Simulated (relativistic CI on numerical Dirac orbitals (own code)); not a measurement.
# The 34-electron sequence from W XLI to Pa LVIII

Method of calculation: Dirac-Coulomb-Breit CI, separate exchange-only KLI orbitals for each configuration, model QED, unscaled Slater integrals (own radial code, finite nucleus).

Configuration list (outside the closed core [Ar] 3d10): 4s2 4p4, 4s 4p5, 4p6, 4s2 4p3 4d, 4s 4p4 4d, 4s2 4p3 4f, 4s 4p4 4f. Double excitations out of closed p, d and f shells are left out; levels of such configurations are missing from the list, as are those of other unlisted configurations, and high levels can miss mixing partners.

Energies above each ion's lowest level, in eV. Levels are followed by their leading LS label, which can pass from one level to another where the coupling changes.

| Ion | 4s2 4p4 3P_2 | 4s2 4p4 1S_0 | 4s2 4p4 3P_1 | 4s2 4p4 1D_2 | 4s2 4p3 4d 3D°_1 | 4s2 4p3 4d 3P°_0 | 4s2 4p3 4d 3F°_3 |
| --- | --- | --- | --- | --- | --- | --- | --- |
| W XLI | 0 | 10.145 | 91.948 | 96.654 | 157.36 | 157.84 | 158.32 |
| Re XLII | 0 | 10.352 | 99.005 | 103.79 | 161.17 | 161.49 | 162.02 |
| Os XLIII | 0 | 10.557 | 106.49 | 111.35 | 164.96 | 165.14 | 165.71 |
| Ir XLIV | 0 | 10.762 | 114.41 | 119.35 | 168.75 | 168.81 | 169.42 |
| Pt XLV | 0 | 10.966 | 122.8 | 127.82 | 172.54 | 172.48 | 173.13 |
| Au XLVI | 0 | 11.17 | 131.68 | 136.78 | 176.32 | 176.16 | 176.85 |
| Hg XLVII | 0 | 11.373 | 141.07 | 146.24 | 180.11 | 179.85 | 180.58 |
| Tl XLVIII | 0 | 11.575 | 150.99 | 156.24 | 183.9 | 183.54 | 184.32 |
| Pb XLIX | 0 | 11.776 | 161.48 | 166.8 | 187.69 | 187.25 | 188.07 |
| Bi L | 0 | 11.977 | 172.55 | 177.95 | 191.49 | 190.97 | 191.82 |
| At LII | 0 | 12.377 | 196.58 | 202.12 | 199.11 | 198.44 | 199.37 |
| Rn LIII | 0 | 12.576 | 209.59 | 215.2 | 202.93 | 202.19 | 203.16 |
| Fr LIV | 0 | 12.775 | 223.31 | 229 | 206.76 | 205.95 | 206.96 |
| Ra LV | 0 | 12.973 | 237.78 | 243.53 | 210.6 | 209.72 | 210.77 |
| Ac LVI | 0 | 13.171 | 253.02 | 258.85 | 214.44 | 213.51 | 214.59 |
| Th LVII | 0 | 13.369 | 269.08 | 274.97 | 218.3 | 217.31 | 218.43 |
| Pa LVIII | 0 | 13.566 | 286 | 291.95 | 222.17 | 221.12 | 222.28 |

The lowest level keeps the configuration 4s2 4p4 and J = 2 throughout.

Between Z = 88 and 91 the energy of 4s2 4p4 1S_0 follows a local power law Z^1.3. For orientation: electrostatic splittings inside a shell grow about linearly with the screened charge, excitations that change n as its square, and fine structure as its fourth power; written in Z itself the exponents are larger, since the screened charge grows faster in proportion.

Cost: 17 timed runs behind this needed 0.37 to 0.44 s of wall time each (median 0.38 s), on one thread of Intel Xeon Platinum 8375C (Ice Lake). The hosts were shared, so the times are rough.
